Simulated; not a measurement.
The numbers below are computed, except where a source is named.
Species: Ru3+. Configuration: [Kr] 4d4 5s1 (not the ground configuration).

Code: a radial shooting solver on a logarithmic mesh with Libxc functionals. Model: scalar-relativistic Kohn-Sham, BLYP, spin-polarised, spherical densities, finite nucleus; open shells are filled with parallel spins first (spin-orbit coupling, left out, can overturn this in heavy ions); Fermi nuclear charge, rms radius 4.4809 fm.

Energy parts (Ry):
part                        energy
total                  -9057.95866
kinetic                 9367.34550
electron-nucleus      -21729.78712
Hartree                 3569.96402
exchange-correlation    -265.48105

Orbitals (lengths in bohr, moments of r in powers of bohr):
\begin{tabular}{lrrrr}
orbital & occ. & eigenvalue (Ry) & <1/r> & <r^4> \\ \hline
1s up & 1 & -1615.595 & 45.87 & 5.908e-06 \\
1s down & 1 & -1615.593 & 45.87 & 5.908e-06 \\
2s up & 1 & -234.9094 & 10.37 & 0.001076 \\
2s down & 1 & -234.8566 & 10.37 & 0.001076 \\
2p up & 3 & -210.7261 & 10.06 & 0.0007705 \\
2p down & 3 & -210.6855 & 10.06 & 0.0007702 \\
3s up & 1 & -43.81386 & 3.595 & 0.05320 \\
3s down & 1 & -43.78358 & 3.594 & 0.05309 \\
3p up & 3 & -35.87264 & 3.423 & 0.05789 \\
3p down & 3 & -35.83865 & 3.423 & 0.05770 \\
3d up & 5 & -23.09627 & 3.196 & 0.05959 \\
3d down & 5 & -23.04593 & 3.196 & 0.05922 \\
4s up & 1 & -8.59449 & 1.362 & 1.946 \\
4s down & 1 & -8.35444 & 1.370 & 1.931 \\
4p up & 3 & -6.34834 & 1.227 & 2.930 \\
4p down & 3 & -6.09808 & 1.232 & 2.936 \\
4d up & 4 & -3.10700 & 0.9448 & 8.934 \\
4d down & 0 & -2.85986 & 0.9380 & 9.683 \\
5s up & 1 & -2.31041 & 0.5348 & 63.32 \\
5s down & 0 & -2.16884 & 0.5198 & 69.73 \\
\end{tabular}

The highest occupied level is 5s up at -31.435 eV. The configuration is held as typed, so some empty levels lie below it. Summed over all electrons, <r^2> = 29.74 bohr^2, which gives a Langevin (diamagnetic) susceptibility term of -23.6 x 10^-6 cm^3/mol. The spin density at the nucleus is 28.02 e/bohr^3 (1s 0.08, 2s -1.21, 3s 0.58, 4s -2.53, 5s 31.11). Spin moment in Bohr magnetons: 5. The density falls to 0.001 e/bohr^3 at r = 3.63 bohr. The electron density at the nucleus is 1.126e+05 e/bohr^3 (large components only).

The calculation behind this took 0.19 s (wall time) on one thread (processor not recorded).
